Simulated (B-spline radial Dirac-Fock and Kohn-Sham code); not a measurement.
Auger decay of the 3d5/2 hole in Fm

System: atomic fermium, [Rn] 5f12 7s2.

These are calculated numbers from a radial atomic solver; the model is a relativistic independent-particle model: LDA orbitals of the hole state, radiative multipoles to third order, Auger rates from the Coulomb interaction with a continuum orbital, Dirac-Fock energies. Kinetic energies are configuration averages from the vacuum level; the two-hole energies are estimated from single-hole states.

```
transition  kinetic energy (eV)  width (meV)  share (%)
   M5-N1N5               1491.4          132        3.0
   M5-N2N5               1689.1          132        3.0
   M5-N3N5               2070.0          184        4.2
   M5-N4N5               2378.3          268        6.1
   M5-N5N5               2446.2          292        6.7
   M5-N4N7                    –          167        3.8
   M5-N5N6                    –          260        5.9
   M5-N5N7                    –          423        9.7
   M5-N6N7                    –          764       17.4
   M5-N7N7                    –          519       11.8
```

A dash stands for an energy that rests on an unreliable hole state.

The listed channels hold 72 % of the non-radiative rate. Summed by principal shells, of 4.38 eV in all: MNN 78.3 %, MNO 19.7 %, MOO 1.3 %, MNP 0.6 %.
